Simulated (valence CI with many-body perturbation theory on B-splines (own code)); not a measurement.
## Fl¹⁰⁷⁺: E2, M1 decay

Computed by relativistic CI+MBPT: five valence electrons over a frozen Dirac-Fock core [He], a basis of 9 s, 9 p, 8 d, 6 f, 3 g, 1 h functions for each j, with the one-electron correlation potential Σ1 (screened to all orders), the two-electron term Σ2, the three-electron term Σ3, Breit, model QED; selected single and double excitations, second order for the rest (own B-spline code, finite nucleus).

The last digits are not significant, and no measured levels were compared; by estimate large intervals hold to a few tenths of a per cent, small ones and those within an open d or f shell to about a per cent. Among the levels kept, up to 1800 cm⁻¹ of a level comes from second order outside the variational space, and about a tenth of that is noise between levels of different J, which matters for small intervals. The start configuration was taken from a lighter ion of the sequence.

Lines 1 to 42 of 42 in falling wavelength, among levels below 35484 eV, chosen from the decays that carry over 1 % of a level's rate. Wavelengths and rates use the calculated energies. Electric multipoles are in the length gauge, E1 and E2 with the static RPA response of the core. S is in atomic units (e²a₀⁴ for E2 and M2, e²a₀⁶ for E3), for M1 in squared Bohr magnetons. Weak lines are less certain than strong ones. Lines between different terms over intervals too small for the method are left out, as are lines whose strength nearly cancels.

Levels are named by their leading jj configuration (3d3/2^4 stands for four electrons in 3d with j = 3/2), which in mixed levels can hold well under half, so a name can repeat and another be missing. Letters in brackets count levels of one name in rising energy.

```csv
λ vac (Å),Upper,Lower,Type,A (s⁻¹),S (a.u.)
1.016,(2s^2 2p1/2^2 4d3/2) J=3/2,(2s^2 2p1/2^2 3s) J=1/2,E2,1.23e+13,4.77e-05
1.006,(2s^2 2p1/2 2p3/2^2) J=3/2,(2s^2 2p1/2^2 2p3/2) J=3/2,M1,1.39e+13,2.10e+00
1.006,(2s^2 2p1/2 2p3/2^2) J=3/2,(2s^2 2p1/2^2 2p3/2) J=3/2,E2,1.88e+11,6.91e-07
1.005,(2s^2 2p1/2 2p3/2^2) J=5/2,(2s^2 2p1/2^2 2p3/2) J=3/2,M1,2.30e+12,5.18e-01
1.005,(2s^2 2p1/2 2p3/2^2) J=5/2,(2s^2 2p1/2^2 2p3/2) J=3/2,E2,6.49e+11,3.56e-06
1.005,(2s^2 2p1/2^2 4f5/2) J=5/2,(2s^2 2p1/2^2 3p1/2) J=1/2,E2,2.35e+13,1.29e-04
1.002,(2s^2 2p1/2 2p3/2 3p1/2) J=1/2,(2s^2 2p1/2^2 3p1/2) J=1/2,M1,9.36e+12,6.98e-01
1.002,(2s^2 2p1/2 2p3/2 3p1/2) J=3/2 [a],(2s^2 2p1/2^2 3p1/2) J=1/2,M1,6.14e+12,9.15e-01
1.001,(2s^2 2p1/2 2p3/2 3p1/2) J=5/2,(2s^2 2p1/2^2 3p1/2) J=1/2,E2,1.48e+12,7.99e-06
0.9981,(2s^2 2p3/2^3) J=3/2,(2s^2 2p1/2 2p3/2^2) J=1/2,M1,3.51e+12,5.18e-01
0.9951,(2s^2 2p1/2 2p3/2^2) J=1/2,(2s^2 2p1/2^2 2p3/2) J=3/2,M1,7.09e+12,5.18e-01
0.9951,(2s^2 2p1/2 2p3/2^2) J=1/2,(2s^2 2p1/2^2 2p3/2) J=3/2,E2,4.86e+11,8.47e-07
0.9911,(2s^2 2p1/2 2p3/2 3p1/2) J=3/2 [b],(2s^2 2p1/2^2 3p1/2) J=1/2,M1,3.10e+12,4.47e-01
0.9886,(2s^2 2p3/2^3) J=3/2,(2s^2 2p1/2 2p3/2^2) J=5/2,M1,3.62e+12,5.18e-01
0.9886,(2s^2 2p3/2^3) J=3/2,(2s^2 2p1/2 2p3/2^2) J=5/2,E2,1.04e+12,3.52e-06
0.9878,(2s^2 2p3/2^3) J=3/2,(2s^2 2p1/2 2p3/2^2) J=3/2,M1,1.43e+13,2.05e+00
0.6321,(2s^2 2p1/2 2p3/2 3p1/2) J=1/2,(2s^2 2p1/2 2p3/2^2) J=1/2,M1,2.06e+12,3.86e-02
0.6321,(2s^2 2p1/2 2p3/2 3p1/2) J=3/2 [a],(2s^2 2p1/2 2p3/2^2) J=1/2,E2,2.36e+12,8.49e-07
0.6321,(2s^2 2p1/2 2p3/2 3p1/2) J=3/2 [a],(2s^2 2p1/2 2p3/2^2) J=1/2,M1,1.22e+12,4.56e-02
0.6320,(2s^2 2p1/2 2p3/2 3p1/2) J=5/2,(2s^2 2p1/2 2p3/2^2) J=1/2,E2,5.66e+12,3.06e-06
0.6295,(2s^2 2p1/2^2 3p1/2) J=1/2,(2s^2 2p1/2^2 2p3/2) J=3/2,E2,2.94e+13,5.19e-06
0.6295,(2s^2 2p1/2^2 3p1/2) J=1/2,(2s^2 2p1/2^2 2p3/2) J=3/2,M1,6.17e+12,1.14e-01
0.6283,(2s^2 2p1/2 2p3/2 3p1/2) J=1/2,(2s^2 2p1/2 2p3/2^2) J=5/2,E2,5.94e+12,1.04e-06
0.6283,(2s^2 2p1/2 2p3/2 3p1/2) J=3/2 [a],(2s^2 2p1/2 2p3/2^2) J=5/2,M1,4.10e+12,1.51e-01
0.6283,(2s^2 2p1/2 2p3/2 3p1/2) J=3/2 [a],(2s^2 2p1/2 2p3/2^2) J=5/2,E2,7.72e+11,2.70e-07
0.6282,(2s^2 2p1/2 2p3/2 3p1/2) J=5/2,(2s^2 2p1/2 2p3/2^2) J=5/2,E2,1.63e+13,8.54e-06
0.6282,(2s^2 2p1/2 2p3/2 3p1/2) J=5/2,(2s^2 2p1/2 2p3/2^2) J=5/2,M1,2.89e+12,1.59e-01
0.6280,(2s^2 2p1/2 2p3/2 3p1/2) J=1/2,(2s^2 2p1/2 2p3/2^2) J=3/2,E2,8.92e+12,1.56e-06
0.6280,(2s^2 2p1/2 2p3/2 3p1/2) J=1/2,(2s^2 2p1/2 2p3/2^2) J=3/2,M1,5.25e+12,9.64e-02
0.6280,(2s^2 2p1/2 2p3/2 3p1/2) J=3/2 [a],(2s^2 2p1/2 2p3/2^2) J=3/2,E2,1.65e+13,5.75e-06
0.6279,(2s^2 2p1/2 2p3/2 3p1/2) J=5/2,(2s^2 2p1/2 2p3/2^2) J=3/2,E2,4.08e+12,2.13e-06
0.6279,(2s^2 2p1/2 2p3/2 3p1/2) J=3/2 [b],(2s^2 2p1/2 2p3/2^2) J=1/2,E2,3.37e+12,1.17e-06
0.6241,(2s^2 2p1/2 2p3/2 3p1/2) J=3/2 [b],(2s^2 2p1/2 2p3/2^2) J=5/2,E2,1.58e+13,5.34e-06
0.6241,(2s^2 2p1/2 2p3/2 3p1/2) J=3/2 [b],(2s^2 2p1/2 2p3/2^2) J=5/2,M1,8.86e+11,3.19e-02
0.6238,(2s^2 2p1/2 2p3/2 3p1/2) J=3/2 [b],(2s^2 2p1/2 2p3/2^2) J=3/2,M1,2.96e+12,1.06e-01
0.6238,(2s^2 2p1/2 2p3/2 3p1/2) J=3/2 [b],(2s^2 2p1/2 2p3/2^2) J=3/2,E2,2.46e+12,8.30e-07
0.5313,(2s^2 2p1/2^2 3p3/2) J=3/2,(2s^2 2p1/2^2 2p3/2) J=3/2,E2,1.96e+13,2.97e-06
0.3917,(2s^2 2p1/2^2 4p3/2) J=3/2,(2s^2 2p1/2^2 2p3/2) J=3/2,E2,7.63e+12,2.51e-07
0.3870,(2s^2 2p1/2^2 4f5/2) J=5/2,(2s^2 2p1/2^2 2p3/2) J=3/2,E2,2.08e+13,9.67e-07
0.3866,(2s^2 2p1/2 2p3/2 3p1/2) J=1/2,(2s^2 2p1/2^2 2p3/2) J=3/2,M1,3.71e+11,1.59e-03
0.3866,(2s^2 2p1/2 2p3/2 3p1/2) J=3/2 [a],(2s^2 2p1/2^2 2p3/2) J=3/2,M1,3.77e+11,3.23e-03
0.3854,(2s^2 2p1/2^2 4f7/2) J=7/2,(2s^2 2p1/2^2 2p3/2) J=3/2,E2,8.57e+13,5.20e-06
```

Run time: the run behind this took 5.1 min on one thread of Arm Neoverse N1. The host was shared with other jobs.
